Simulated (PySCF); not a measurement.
Several molecules and their computed UV-vis stick spectra, shuffled. Method: PySCF, TDDFT CAM-B3LYP/def2-SVPD, vertical, gas phase, core orbitals frozen in the response. Geometries: PBE0-D3(BJ)/def2-SVP; one conformer of each isolated species. Triplets are in the Tamm–Dancoff approximation. Atoms past krypton carry core potentials; spin–orbit coupling is left out.

A. `CCCP1C=CCC=C1`
B. `c1(B)ccccc(OC)c1=O`
C. `C[N](C)(C)->[Mo](<-[C-]#[O+])(<-[C-]#[O+])(<-[C-]#[O+])(<-[C-]#[O+])<-[C-]#[O+]`

Lowest singlet levels (six at most, fewer where fewer were computed) with oscillator strengths:

1. 3.51 eV (f 0.190); 3.88 eV (f 0.016); 4.18 eV (f 0.009); 4.47 eV (f 0.037); 5.34 eV (f 0.055); 5.49 eV (f 0.280); T1 2.22 eV
2. 3.20 eV (f 0.015); 3.22 eV (f 0.017); 3.28 eV (f 0.002); 3.59 eV (f 0.000); 3.67 eV (f 0.000); 3.90 eV (f 0.000); T1 2.74 eV
3. 4.82 eV (f 0.021); 5.60 eV (f 0.266); 5.94 eV (f 0.024); 6.24 eV (f 0.023); 6.57 eV (f 0.002); 6.80 eV (f 0.013); T1 3.77 eV

Question: Match each spectrum to its molecule.

Answer: 1 = B, 2 = C, 3 = A.
- A: S1 at 4.82 eV, HOMO→LUMO (98%); Löwdin shares by element: HOMO phosphorus 40%, carbon 29% or more (atoms not listed hold the other 32%); LUMO carbon 65% or more (atoms not listed hold the other 35%); HOMO -7.12 and LUMO 0.89 eV.
- B: S1 at 3.51 eV, HOMO→LUMO (95%); Löwdin shares by element: HOMO carbon 39% or more, oxygen 11% or more (atoms not listed hold the other 50%); LUMO carbon 43% or more, boron 16% (atoms not listed hold the other 42%); HOMO -7.79 and LUMO -1.63 eV.
- C: S1 at 3.20 eV, HOMO→LUMO (80%), HOMO-2→LUMO+1 (9%), HOMO-2→LUMO (9%); for S1 the Löwdin share of molybdenum is 54% in HOMO and at most 11% in LUMO; HOMO -7.41 and LUMO -0.89 eV; point group Cs, 3 of its 6 listed states under f = 0.0005.

Time and hardware: 3 timed runs behind this (TDDFT CAM-B3LYP/def2-SVPD; inputs of 20 to 24 atoms) took 65 s to 3.3 min of wall time each, on 1 to 2 threads of various AMD EPYC and Intel Xeon processors. The hosts were shared with other jobs.
